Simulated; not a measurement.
Start from `OC(F)([SiH3])[SeH]` and change one atom or group to get `OC(F)[SiH3]`.

PBE0-D4/def2-TZVP geometries, multiplicity 1. Each molecule was computed in one conformer, which needn't be the lowest.

Scalar relativity is left out up to krypton.

| property | `OC(F)([SiH3])[SeH]` |
| --- | --- |
| size of the dipole moment (PBE/def2-TZVPP) / D | 1.78 |
| size of the dipole moment (ωB97M-V/def2-TZVPP) / D | 1.99 |
| HOMO–LUMO gap (B3LYP/def2-TZVPP) / eV | 5.94 |
| HOMO energy (ωB97M-V/def2-TZVPP) / eV | -9.18 |
| LUMO energy (ωB97M-V/def2-TZVPP) / eV | 1.24 |
| HOMO–LUMO gap (ωB97M-V/def2-TZVPP) / eV | 10.42 |

Q: What does the change do to each property? (Estimate.)

A: Computed: 
```json
{"property": "size of the dipole moment (PBE/def2-TZVPP) / D", "`OC(F)[SiH3]`": "1.69", "shift": "-0.09"}
{"property": "size of the dipole moment (ωB97M-V/def2-TZVPP) / D", "`OC(F)[SiH3]`": "1.75", "shift": "-0.24"}
{"property": "HOMO–LUMO gap (B3LYP/def2-TZVPP) / eV", "`OC(F)[SiH3]`": "8.47", "shift": "2.53"}
{"property": "HOMO energy (ωB97M-V/def2-TZVPP) / eV", "`OC(F)[SiH3]`": "-10.82", "shift": "-1.64"}
{"property": "LUMO energy (ωB97M-V/def2-TZVPP) / eV", "`OC(F)[SiH3]`": "2.03", "shift": "0.79"}
{"property": "HOMO–LUMO gap (ωB97M-V/def2-TZVPP) / eV", "`OC(F)[SiH3]`": "12.86", "shift": "2.44"}
```

With PBE0 the HOMO falls by 1.51 eV and the LUMO rises by 1.06 eV, so the gap widens by about 2.57 eV. PBE moves the HOMO by -1.15 eV and ωB97M-V by -1.64 eV. The zero-point energy changes by 7.7 kJ/mol with -3 modes. Dipoles are sizes alone; their direction can turn.

B3LYP here is the variant with VWN-RPA as its local correlation; programs differ in this.

Spin–orbit coupling is left out; it splits and shifts lone-pair levels of the heavy atoms by tenths of an eV.

Positive LUMOs are unbound, so they and the gaps depend on the basis.

Wall-clock times of runs on species here (9 to 10 atoms): PBE0-D4/def2-TZVPP single point (2 runs), 3.3 to 3.8 s each; B97M-V/def2-TZVPP single point (2 runs), 7.5 to 11 s each; wB97M-V/def2-TZVPP single point (2 runs), 10 to 13 s each; PBE0-D4/def2-TZVP relaxation (2 runs), 28 to 42 s each; PBE0-D4/def2-TZVP vibrational analysis (2 runs), 2.2 to 2.7 min each. They ran on 2 to 4 threads of Arm Neoverse V1 or virtual AMD Turin. The hosts were shared, and the program was a development build.
